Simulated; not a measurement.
C10H14Br2MnO4⁻, that is trans-MnBr2(acac)2 with one electron more. The state is a quintet with charge -1. Geometry PBE-D4/def2-SVP; atoms count from 1.

```csv
atom,x (Å),y (Å),z (Å)
Mn1,0.0015,-0.0007,0.0011
Br2,-1.8415,0.7444,-1.7460
Br3,1.8446,-0.7461,1.7478
O4,0.2012,1.8576,0.5822
C5,1.0002,2.7284,0.1065
C6,0.9178,4.0872,0.7699
C7,1.9145,2.5147,-0.9488
C8,2.0506,1.2783,-1.6180
C9,3.0582,1.1342,-2.7393
O10,1.3855,0.2216,-1.3648
H11,1.6296,4.8183,0.3425
H12,-0.1168,4.4744,0.6678
H13,1.1132,3.9700,1.8555
H14,2.5512,3.3519,-1.2649
H15,3.6162,2.0684,-2.9386
H16,2.5281,0.8151,-3.6600
H17,3.7713,0.3249,-2.4800
O18,-0.1993,-1.8588,-0.5805
C19,-1.0018,-2.7280,-0.1078
C20,-0.9222,-4.0860,-0.7734
C21,-1.9152,-2.5144,0.9483
C22,-2.0492,-1.2786,1.6190
C23,-3.0549,-1.1348,2.7421
O24,-1.3826,-0.2226,1.3669
H25,-1.6234,-4.8212,-0.3356
H26,-1.1367,-3.9685,-1.8555
H27,0.1159,-4.4676,-0.6893
H28,-2.5531,-3.3510,1.2635
H29,-3.6194,-2.0663,2.9356
H30,-3.7620,-0.3184,2.4892
H31,-2.5216,-0.8262,3.6646
```

Single mean-field runs in def2-TZVP are fitted with def2-universal-jkfit. The name describes the quartet; other states may take another shape.

Problem. Estimate the Mulliken populations of the heavy atoms from the PBE0/def2-TZVP orbitals of the program.

Solution. 
```
atom  charge (e)  spin (α − β)  d electrons
 Mn1        0.70          3.93         5.11
 Br2       -0.70          0.11            –
 Br3       -0.70          0.11            –
  O4       -0.34         -0.05            –
  C5        0.49          0.01            –
  C6       -0.40         -0.01            –
  C7       -0.52          0.01            –
  C8        0.49          0.01            –
  C9       -0.40         -0.01            –
 O10       -0.34         -0.05            –
 O18       -0.34         -0.05            –
 C19        0.49          0.01            –
 C20       -0.40         -0.01            –
 C21       -0.52          0.01            –
 C22        0.49          0.01            –
 C23       -0.40         -0.01            –
 O24       -0.34         -0.05            –
```
Mulliken values depend strongly on the basis.

Problem. Where does the spin sit?

Solution. Summed by element: Mn 3.93, Br 0.23, O -0.19, C 0.02, H 0.00, of 4 unpaired in all. Largest on single atoms: Mn1 3.93, Br3 0.11, Br2 0.11.

Problem. And the Mayer bond orders between heavy atoms (over 0.3)?

Solution. Mn1–Br2 0.57 (2.65 Å); Mn1–Br3 0.57 (2.65 Å); Mn1–O4 0.58 (1.96 Å); Mn1–O10 0.58 (1.96 Å); Mn1–O18 0.58 (1.96 Å); Mn1–O24 0.58 (1.96 Å); O4–C5 1.42 (1.27 Å); C5–C6 0.96 (1.51 Å); C5–C7 1.37 (1.41 Å); C7–C8 1.37 (1.41 Å); C8–C9 0.96 (1.51 Å); C8–O10 1.42 (1.27 Å); O18–C19 1.42 (1.27 Å); C19–C20 0.96 (1.51 Å); C19–C21 1.37 (1.41 Å); C21–C22 1.37 (1.41 Å); C22–C23 0.96 (1.51 Å); C22–O24 1.42 (1.27 Å).
